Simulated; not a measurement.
Isolated molecules relaxed with PBE0-D4/def2-TZVP; ΔE leaves out vibrations. CCSD(T)/CBS adds triple-zeta CCSD(T) − MP2 to the extrapolated MP2 energy (def2 sets, frozen cores). Functionals use def2-TZVPP. One conformer a species, not always the lowest. Close contacts that the SMILES don't draw, and that count in the energies: S···Al 2.50 Å in `[AlH2][CH](S)O[SiH3]`.

`[AlH2][CH](S)O[SiH3]` + `NC(O)=S` → `NC(=S)[O][AlH2]` + `[SiH3]OCS`  (ligand exchange at the Al–C bond)

```json
{"level": "PBE0-D4", "ΔE (kJ/mol)": "-80.0"}
{"level": "MP2/def2-QZVPP", "ΔE (kJ/mol)": "-96.4"}
{"level": "SCS-MP2/def2-QZVPP", "ΔE (kJ/mol)": "-103.7"}
{"level": "CCSD/CBS(def2)", "ΔE (kJ/mol)": "-102.4"}
```

(1) What does CCSD(T)/CBS give? (Best estimate.)

Largest T1 diagnostic among the species: 0.017.

## Answers

(1) The calculation gave: -95.3 kJ/mol. The listed levels differ from it by 15.3, -1.1, -8.4, -7.1 kJ/mol.

In def2-TZVPP, CCSD(T) changes the Hartree–Fock value by +34.0 kJ/mol (the triples alone add +7.1 kJ/mol) and MP2 changes it by +34.0 kJ/mol. From PBE to PBE0 (25 % exact exchange), in def2-TZVPP and without D4, ΔE moves by −7.9 kJ/mol. The D4 term adds +5.6 kJ/mol with B3LYP and +2.9 kJ/mol with PBE0; it sums over pairs of atoms, weighted by their polarisabilities, and B3LYP, whose exchange is more repulsive, gets the larger term.

B3LYP here is the variant with VWN-RPA as its local correlation; programs differ in this.

CCSD(T)/CBS has its own doubt, a few kJ/mol and more with outer-core shells, so smaller differences from it don't rank the levels.

Wall times of runs on species here (7 to 12 atoms): PBE0-D4/def2-TZVPP single point (4 runs), 1.4 to 2.6 s each; MP2/def2-QZVPP single point (4 runs), 9.5 to 20 s each; PBE0-D4/def2-TZVP relaxation (4 runs), 16 to 26 s each; CCSD(T)/def2-TZVPP single point (4 runs), 47 to 66 s each; PBE0-D4/def2-TZVP vibrational analysis (3 runs), 74 to 97 s each. They ran on 2 to 4 threads of various AMD EPYC, Arm Neoverse and Intel Xeon processors. The hosts were shared with other jobs. The program was a development build.
